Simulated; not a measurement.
Reactions of `O=Cc1cccs1`.

Program: an electronic-structure code. Geometries: PBE0-D4/def2-TZVP. ΔE: electronic, gas phase. CCSD(T)/CBS adds triple-zeta CCSD(T) − MP2 to the extrapolated MP2 energy (def2 sets, frozen cores). This one scheme is used for every species, atoms too. DFT in def2-TZVPP. No spin–orbit coupling; open shells (•) take unrestricted orbitals. Spin–orbit coupling would lower the free atoms: a little for C, O, S. Each species was taken in one conformer, which may not be the lowest.

| reaction | CCSD(T)/def2-SVP (eV) | PBE-D4 (eV) |
| --- | --- | --- |
| `O=Cc1cccs1` + `NBN` → `NBNC=O` + `c1ccsc1` | -0.22 | -0.14 |
| `O=Cc1cccs1` + H₂ → `c1ccsc1` + `C=O` | -0.03 | 0.14 |
| `O=Cc1cccs1` + H–F → `Fc1cccs1` + `C=O` | 1.09 | 1.24 |
| `O=Cc1cccs1` + `CBO` → `CBOC=O` + `c1ccsc1` | 0.13 | 0.21 |
| `O=Cc1cccs1` → 5 C• + 4 H• + O• + S• | 50.71 | 55.84 |

Q: Give the CCSD(T)/CBS values in the same order. (Best estimate.)

A: the program gave: -0.15, -0.05, 1.28, 0.13, 53.06 eV.

Largest T1 diagnostic: 0.015, for `C=O`.

Wall-clock times of runs on species here: PBE0-D4/def2-TZVP vibrational analysis (10 runs), 0.15 s to 4.6 min each. They ran on 2 to 4 threads of various AMD EPYC, Arm Neoverse and Intel Xeon processors (where recorded). Some shared hosts; development build.
